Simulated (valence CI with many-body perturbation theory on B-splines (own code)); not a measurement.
## Cn XXXII: magnetic and hyperfine properties of the levels

Computed by relativistic CI+MBPT: three valence electrons over a frozen Dirac-Fock core [Xe] 4f14 5d10, radial functions for each j: 7 s, 7 p, 7 d, 7 f, 4 g, 2 h, with the one-electron correlation potential Σ1, the two-electron term Σ2, the three-electron term Σ3, Breit, model QED; selected CI, second order for the rest, scaled by the run's own slope (own B-spline code, finite nucleus).

No measured spectrum was set against this ion. As an estimate, large intervals hold to a few tenths of a per cent, small ones and those within an open d or f shell to about a per cent. Excitations out of the core, of the other parity, are not computed and may begin above about 161 eV (a cautious bound); beyond it only levels of the ground parity were kept, without lifetimes. The start configuration was taken from a lighter ion of the sequence.

A/g_I is the dipole constant over the nuclear g factor μ/I (μ in nuclear magnetons, uniformly magnetised nucleus), B/Q the quadrupole constant per barn. Both hold the static response of the core; the bare values leave it out. Large factors of s and p1/2 electrons are usually good to 5 to 10 %; those of open d and f shells near neutrality can be off by tens of per cent, and small factors of p3/2, d and f electrons come from cancelling terms and can be off by a factor of two or in sign, in half-filled shells by more. B is blank for J = 1/2, where it vanishes, and for nearly pure S terms. Energies count from the lowest level.

Levels are named by their leading jj configuration (3d3/2^4 stands for four electrons in 3d with j = 3/2), which in mixed levels can hold well under half, so a name can repeat and another be missing. Letters in brackets count levels of one name in rising energy.

```csv
Level,E (cm⁻¹),g,A/g_I (MHz),A/g_I bare,B/Q (MHz/b),B/Q bare
(5f5/2^3) J=9/2,0.0,0.811,6600,6030,901,753
(5f5/2^3) J=3/2,26712,0.796,6630,5900,-470,-406
(5f5/2^3) J=5/2,44341,0.797,6820,6050,690,549
(5f5/2^2 5f7/2) J=11/2 [a],62851,0.979,4100,4610,2670,1850
(5f5/2^2 5f7/2) J=9/2 [a],77861,0.999,3830,4680,-2470,-1920
(5f5/2^2 5f7/2) J=5/2 [a],86960,0.993,3880,4360,-5090,-3860
(5f5/2^2 5f7/2) J=13/2,87509,1.011,3650,4560,8260,5920
(5f5/2^2 5f7/2) J=3/2 [a],87541,1.284,-434,2310,-2690,-2200
(5f5/2^2 5f7/2) J=7/2 [a],89428,0.992,3940,4700,-5750,-4310
(5f5/2^2 5f7/2) J=7/2 [b],100530,1.069,2760,3710,2820,1860
(5f5/2^2 5f7/2) J=15/2,101300,1.029,3360,4500,14300,10200
(5f5/2^2 5f7/2) J=5/2 [b],108930,1.103,2320,3890,5450,4140
(5f5/2^2 5f7/2) J=1/2,109280,0.238,15200,12600,,
(5f5/2^2 5f7/2) J=3/2 [b],109470,1.055,3070,4440,1770,1490
(5f5/2^2 5f7/2) J=11/2 [b],111420,1.043,3120,4160,5710,3800
(5f5/2^2 5f7/2) J=9/2 [b],120050,1.082,2560,3850,5990,4130
(5f5/2^2 6s) J=7/2,123490,0.704,-225000,-214000,6780,5290
(5f5/2^2 6s) J=9/2,133240,0.983,226000,216000,7050,5510
(5f5/2 5f7/2^2) J=13/2 [a],138420,1.044,3160,3870,6180,4450
(5f5/2^2 6s) J=3/2,140590,0.518,-409000,-390000,-2920,-2240
(5f5/2^2 6s) J=5/2,147820,1.057,403000,385000,-4300,-3310
(5f5/2 5f7/2^2) J=9/2 [a],152090,1.074,2720,3970,-3890,-2790
(5f5/2 5f7/2^2) J=7/2 [a],154300,1.137,1750,3140,547,276
(5f5/2 5f7/2^2) J=15/2,156160,1.078,2620,3780,10700,7580
(5f5/2 5f7/2^2) J=11/2 [a],157340,1.093,2400,3440,1390,742
(5f5/2 5f7/2^2) J=3/2 [a],159960,1.276,-312,1530,-1090,-679
(5f5/2^2 5f7/2) J=7/2 [c],160340,1.198,852,3140,6040,4300
(5f5/2 5f7/2^2) J=5/2 [a],168930,1.177,1250,2960,-5960,-4440
(5f5/2 5f7/2^2) J=9/2 [b],170050,1.089,2480,3330,4200,3010
(5f5/2 5f7/2^2) J=1/2,175540,0.419,13300,10800,,
(5f5/2 5f7/2^2) J=11/2 [b],176580,1.094,2400,3830,1710,1150
(5f5/2 5f7/2^2) J=13/2 [b],180030,1.054,3020,4080,7260,5460
(5f5/2 5f7/2^2) J=3/2 [b],183540,1.005,3660,4370,5160,3640
(5f5/2 5f7/2^2) J=17/2,184040,1.056,2960,3950,19600,14200
(5f5/2 5f7/2^2) J=5/2 [b],188290,0.981,4150,5050,-510,-202
(5f5/2^2 6s) J=1/2,188920,2.247,2010000,1910000,,
(5f5/2 5f7/2 6s) J=11/2 [a],195520,1.123,180000,172000,9030,6560
(5f5/2 5f7/2 6s) J=9/2 [a],198360,1.040,-34300,-31600,5940,4170
(5f5/2 5f7/2^2) J=7/2 [b],199480,1.119,2010,2380,14200,10400
(5f5/2 5f7/2 6s) J=7/2 [a],201110,1.168,135000,130000,-854,-944
```

Run time: the run behind this took 95 s (wall time) on one thread of Intel Xeon at 2.3 GHz. The host was shared with other jobs, which can slow a run.
